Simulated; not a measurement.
The numbers below are computed, except where a source is named.
Species: Ds. Configuration: [Rn] 5f14 6d9 7s1 (a chosen configuration; the ground configuration is not known). Code: a radial shooting solver on a logarithmic mesh with Libxc functionals. Model: Dirac Kohn-Sham, PBE, spin-unpolarised, spherical densities, point nucleus; open shells fill j = l - 1/2 first.

Unscreened Slater integrals over Kohn-Sham orbitals (eV). Large and small components are both included.

\begin{tabular}{lr}
integral & value \\ \hline
F0(6d5/2,6d5/2) & 12.186 \\
F2(6d5/2,6d5/2) & 6.2515 \\
F4(6d5/2,6d5/2) & 4.1048 \\
F0(6d5/2,6d3/2) & 12.763 \\
F2(6d5/2,6d3/2) & 6.5553 \\
G2(6d5/2,6d3/2) & 6.5155 \\
G4(6d5/2,6d3/2) & 4.2963 \\
F0(6d5/2,7s1/2) & 10.317 \\
G2(6d5/2,7s1/2) & 4.0184 \\
F0(6d5/2,6p3/2) & 14.458 \\
F2(6d5/2,6p3/2) & 6.8267 \\
G1(6d5/2,6p3/2) & 7.6608 \\
G3(6d5/2,6p3/2) & 4.7742 \\
F0(6d3/2,6d3/2) & 13.428 \\
F2(6d3/2,6d3/2) & 6.9757 \\
F0(6d3/2,7s1/2) & 10.627 \\
G2(6d3/2,7s1/2) & 3.6111 \\
F0(6d3/2,6p3/2) & 15.449 \\
F2(6d3/2,6p3/2) & 7.6696 \\
G1(6d3/2,6p3/2) & 9.1111 \\
G3(6d3/2,6p3/2) & 5.6741 \\
F0(7s1/2,7s1/2) & 9.3072 \\
F0(7s1/2,6p3/2) & 11.401 \\
G1(7s1/2,6p3/2) & 1.5967 \\
F0(6p3/2,6p3/2) & 18.840 \\
F2(6p3/2,6p3/2) & 10.299 \\
\end{tabular}

Run time: the run behind this took 0.31 s of wall time on one thread (processor not recorded).
